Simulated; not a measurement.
`C[C@H]1C[C@@H]1C` + `[F][Sn][SH]` → `C[S][Sn][F]` + `CC1CC1`  (substitution at a C–C bond)

Computed with an electronic-structure code on PBE0-D4/def2-TZVP structures; ΔE is electronic, products minus reactants. CCSD(T)/CBS is the MP2 limit (def2-TZVPP, def2-QZVPP) plus CCSD(T) − MP2 in def2-TZVPP, frozen cores. DFT in def2-TZVPP. B3LYP here is the variant with VWN-RPA as its local correlation; programs differ in this. Elements past krypton have def2 core potentials. For Sn outer-core shells are correlated without core-valence functions, which leaves a few kJ/mol of doubt a bond. Each species was taken in one conformer, which may not be the lowest.

```csv
level,ΔE (kcal/mol),difference from CCSD(T)/CBS
PBE-D4,3.7,-1.1
r2SCAN-D4,4.4,-0.4
PBE0-D4,4.5,-0.3
B3LYP-D4,4.0,-0.8
ωB97X-V,5.1,0.3
ωB97M-V,5.1,0.3
B2PLYP,4.4,-0.4
PBE0,4.6,-0.2
B3LYP,4.1,-0.7
HF/def2-TZVPP,5.8,1.0
MP2/def2-TZVPP,5.2,0.4
CCSD/def2-TZVPP,5.8,1.0
CCSD(T)/def2-TZVPP,5.4,0.6
MP2/def2-QZVPP,4.9,0.1
SCS-MP2/def2-QZVPP,4.9,0.1
HF/CBS(def2),5.8,1.0
CCSD(T)/CBS,4.8,0
```

Largest T1 diagnostic among the species: 0.016.

From PBE to PBE0 (25 % exact exchange), in def2-TZVPP and without D4, ΔE moves by +0.8 kcal/mol.

CCSD(T)/CBS has its own doubt, a few kJ/mol and more with outer-core shells, so smaller differences from it don't rank the levels.

Wall times of runs on species here (4 to 15 atoms): PBE-D4/def2-TZVPP single point (4 runs), 0.55 to 5 s each; CCSD(T)/def2-TZVPP single point (4 runs), 4.7 s to 20 min each. They ran on 2 to 4 threads of various AMD EPYC and Arm Neoverse processors (where recorded). Some hosts were shared, and the program was a development build.
